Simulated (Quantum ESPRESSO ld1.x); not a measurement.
The numbers below are computed, except where a source is named.
Mg, 12 electrons, occupied as [Ne] 3s2. Code: ld1.x of Quantum ESPRESSO 7.5. Model: non-relativistic Kohn-Sham, LDA (Slater exchange, VWN5 correlation), spin-polarised, spherical densities, point nucleus.

Unscreened Slater integrals over Kohn-Sham orbitals (hartree). They are taken over the spin-up orbitals.

F0(3s,3s): 0.28882
F0(3s,2p): 0.38925
G1(3s,2p): 0.021284
F0(3s,2s): 0.38853
G0(3s,2s): 0.016515
F0(3s,1s): 0.41377
G0(3s,1s): 0.0070134
F0(2p,2p): 1.3411
F2(2p,2p): 0.60433
F0(2p,2s): 1.3105
G1(2p,2s): 0.78515
F0(2p,1s): 1.9227
G1(2p,1s): 0.23917
F0(2s,2s): 1.2946
F0(2s,1s): 1.8409
G0(2s,1s): 0.14073
F0(1s,1s): 7.1624

Cost: the calculation behind this took 0.59 s on one thread (processor not recorded).
